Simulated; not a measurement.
The aim was a calculation of cadmium atom (Cd), singlet (core potentials on Cd) with HF/def2-SVP.

Input for the program:
Input:
```yaml
crystal:
  periodic: [false, false, false]
  atoms:
    - {symbol: Cd, position_ang: [0.00000000, 0.00000000, 0.00000000]}
basis:
  gaussian:
    orbitals: def2-SVP
hamiltonian:
  xc: hf
magnetization: {spin_polarized: true, initial_magnetization: 1}
```

It wrote (shortened):

```
Error: a molecule whose nuclei and cores have a total charge of 20 cannot have a net charge of 0 together with 1 unpaired electrons
```

**Question.** Find the mistake and give the fix.

**Answer.** initial_magnetization was given the multiplicity, not the unpaired electrons. The program stops before any SCF cycle: `Error: a molecule whose nuclei and cores have a total charge of 20 cannot have a net charge of 0 together with 1 unpaired electrons`. Mend: 0.
```diff
   xc: hf
-magnetization: {spin_polarized: true, initial_magnetization: 1}
```
The mended run converges to -166.84661 Eh.
